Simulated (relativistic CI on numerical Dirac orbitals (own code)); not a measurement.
## Line list: Electric-dipole lines, Db CIV

Method of calculation: Dirac-Coulomb-Breit CI, KLI orbitals optimised for each configuration, a model potential for QED, unscaled Slater integrals (own radial code, finite nucleus).

Configuration list: 1s², 1s2s, 1s2p, 1s3s, 1s3p, 1s3d, 1s4s, 1s4p, 1s4d, 1s4f, 1s5s, 1s5p, 1s5d, 1s5f, 1s5g, 1s6s, 1s6p, 1s6d, 2s². Levels of other configurations are missing.

```csv
λ vac (nm),Lower,Upper,A (s⁻¹),log gf,S velocity/length
0.00883,1s² ¹S0 [1],1s2p ¹P°1 [7],8.08e+16,-0.55,1.00
0.00941,1s² ¹S0 [1],1s2p ³P°1 [3],5.23e+16,-0.68,1.00
0.03337,1s2p ³P°1 [3],1s4d ³D2 [23],3.03e+15,-0.60,1.00
0.04189,1s2p ³P°1 [3],1s3d ³D2 [13],7.93e+15,0.02,1.00
0.04217,1s2p ³P°0 [4],1s3d ³D1 [14],5.27e+15,-0.38,1.00
0.04298,1s2p ³P°2 [6],1s4d ³D3 [27],2.42e+15,-0.33,1.00
0.04566,1s2s ³S1 [2],1s3p ³P°1 [9],2.94e+15,-0.56,1.00
0.05735,1s2p ³P°2 [6],1s3d ³D3 [16],7.37e+15,0.41,1.00
0.05752,1s2p ¹P°1 [7],1s3d ¹D2 [17],6.62e+15,0.22,1.00
0.11073,1s3p ³P°2 [12],1s5d ³D3 [41],4.07e+14,-0.28,1.00
0.11078,1s3d ³D2 [13],1s5f ³F°3 [40],5.59e+14,-0.14,1.00
0.11623,1s3d ³D3 [16],1s5f ³F°4 [45],5.33e+14,-0.01,1.00
0.11630,1s3d ¹D2 [17],1s5f ¹F°3 [47],5.08e+14,-0.14,1.00
0.12252,1s3p ³P°1 [9],1s4d ³D2 [23],5.27e+14,-0.23,1.00
0.14289,1s2s ³S1 [2],1s2p ³P°2 [6],4.27e+14,-0.19,1.01
0.15867,1s3p ³P°2 [12],1s4d ³D3 [27],8.04e+14,0.33,1.00
0.15878,1s3d ³D2 [13],1s4f ³F°3 [26],1.61e+15,0.63,1.00
0.15898,1s3d ³D1 [14],1s4f ³F°2 [28],1.45e+15,0.44,1.00
0.15909,1s3p ¹P°1 [15],1s4d ¹D2 [29],7.24e+14,0.14,1.00
0.16889,1s3d ³D3 [16],1s4f ³F°4 [30],1.60e+15,0.79,1.00
0.16902,1s3d ¹D2 [17],1s4f ¹F°3 [31],1.52e+15,0.66,1.00
0.19087,1s3p ³P°2 [12],1s4s ³S1 [18],3.79e+14,-0.21,1.01
0.34113,1s4p ³P°2 [22],1s5d ³D3 [41],1.63e+14,0.30,1.00
0.34137,1s4d ³D2 [23],1s5f ³F°3 [40],2.87e+14,0.55,1.00
0.34176,1s4d ³D1 [24],1s5f ³F°2 [42],2.59e+14,0.36,1.00
0.34194,1s4p ¹P°1 [25],1s5d ¹D2 [43],1.47e+14,0.11,1.00
0.36014,1s4f ³F°3 [26],1s5g ³G4 [44],4.95e+14,0.94,1.00
0.36016,1s4d ³D3 [27],1s5f ³F°4 [45],3.02e+14,0.72,1.00
0.36030,1s4f ³F°2 [28],1s5g ³G3 [46],4.71e+14,0.81,1.00
0.36041,1s4d ¹D2 [29],1s5f ¹F°3 [47],2.88e+14,0.59,1.00
0.36885,1s4f ³F°4 [30],1s5g ³G5 [48],4.96e+14,1.05,1.00
0.36896,1s4f ¹F°3 [31],1s5g ¹G4 [49],4.82e+14,0.95,1.00
0.41756,1s4p ³P°2 [22],1s5s ³S1 [32],1.23e+14,-0.01,1.00
0.48085,1s3s ³S1 [8],1s3p ³P°2 [12],7.00e+13,0.08,1.01
0.48440,1s3p ³P°1 [9],1s3d ³D2 [13],4.80e+13,-0.07,1.00
0.49549,1s3s ¹S0 [11],1s3p ¹P°1 [15],4.29e+13,-0.32,1.02
0.62870,1s5p ³P°2 [36],1s6d ³D3 [58],4.73e+13,0.29,1.00
0.63007,1s5p ¹P°1 [39],1s6d ¹D2 [59],4.29e+13,0.11,1.00
0.77888,1s5p ³P°2 [36],1s6s ³S1 [50],4.85e+13,0.12,1.00
1.1626,1s4s ³S1 [18],1s4p ³P°2 [22],1.70e+13,0.24,1.01
1.1694,1s4p ³P°1 [19],1s4d ³D2 [23],1.46e+13,0.18,1.01
2.3129,1s5s ³S1 [32],1s5p ³P°2 [36],5.53e+12,0.35,1.01
2.3248,1s5p ³P°1 [33],1s5d ³D2 [37],5.11e+12,0.32,1.01
4.0567,1s6s ³S1 [50],1s6p ³P°2 [54],2.19e+12,0.43,1.01
4.0763,1s6p ³P°1 [51],1s6d ³D2 [55],2.08e+12,0.41,1.02
```

Terms are leading LS components. Brackets give the number of a level in order of energy, since labels repeat. The list gives strong lines, with weight on those to low levels, among the lowest 59 of 60 levels, so that lines to higher ones, which can be the strongest, are missing. Levels whose partners in the same complex of configurations lie outside the list can be far off, and so can their lines. Rates are taken at the computed energies, electric ones in the length gauge. A velocity-to-length ratio far from 1 marks an uncertain rate.

At this charge energies of transitions that change n are usually good to better than 1 %, and those within a shell (Δn = 0) to a few per cent.

LS names give the leading component of a level, which can be under half, so a name can repeat, a term be missing and a line seem to break the LS rules.

Time and hardware: a run of the calculation behind this took 2.7 s (wall time) on one thread (processor not recorded).
